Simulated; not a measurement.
Ac+, configuration [Rn] 7s2. All-electron calculation, non-relativistic Kohn-Sham, Tao-Mo meta-GGA, spin-polarised, spherical densities, point nucleus; meta-GGA in the generalised Kohn-Sham scheme; relativity is left out, which matters for an element this heavy. Program: a radial shooting solver on a logarithmic mesh with Libxc functionals.

Radial electron density D(r) = 4 pi r^2 rho(r):

```
   r/bohr * D(r) (the largest magnitude, 164, reaches the edge; | marks zero)
0.0005641 |*
0.0007768 |*
  0.00107 | *
 0.001473 |   *
 0.002029 |     *
 0.002794 |         *
 0.003848 |               *
 0.005299 |                       *
 0.007297 |                              *
  0.01005 |                                    *
  0.01384 |                                      *
  0.01906 |                                   *
  0.02625 |                                    *
  0.03614 |                                             *
  0.04977 |                                                      *
  0.06854 |                                                  *
  0.09515 |                                              *
    0.131 |                                                    *
   0.1805 |                                         *
   0.2485 |                                 *
   0.3422 |                                     *
   0.4713 |                    *
    0.649 |           *
   0.8938 |        *
    1.231 |   *
    1.695 | *
    2.334 |*
    3.215 *
    4.427 *
    6.097 *
    8.396 *
    11.56 *
```

D(r) has 4 maxima, at r = 0.0128, 0.0522, 0.132, 0.318 bohr, and minima at 0.0218, 0.0871, 0.231 bohr, inside which lie 1.92, 11.40, 30.64 electrons.

The calculation behind this took 0.24 s of wall time on one thread of Arm Neoverse V2. The host was shared with other jobs.
